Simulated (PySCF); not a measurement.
B(H)3(SH2) (BH₅S), SMILES B.S (of its parts, which are bonded in the computed structure), neutral, multiplicity 1. Atoms are numbered in the order given.

```xyz
7

B     -1.3624     0.0393     0.0000
H     -1.6250    -0.5664     1.0108
H     -1.6250    -0.5664    -1.0108
H     -1.6258     1.2126     0.0000
S      0.6068    -0.1096     0.0000
H      0.9899     0.7389     0.9721
H      0.9899     0.7389    -0.9721
```

The structure is a stationary point at PBE0-D3(BJ)/def2-TZVP.

Level of theory: PBE0/def2-TZVPD run with PySCF.

Symmetry labels are those of the subgroup Cs that the program uses (full group Cs).

Computed valence orbital energies around the gap with their symmetry:
```csv
orbital,symmetry,energy (eV)
HOMO−7,A',-163.35
HOMO−6,A',-22.57
HOMO−5,A',-14.52
HOMO−4,A",-13.83
HOMO−3,A',-11.56
HOMO−2,A',-9.32
HOMO−1,A",-8.63
HOMO,A',-8.37
LUMO,A',-0.61
LUMO+1,A",-0.42
LUMO+2,A',0.35
LUMO+3,A",0.82
```
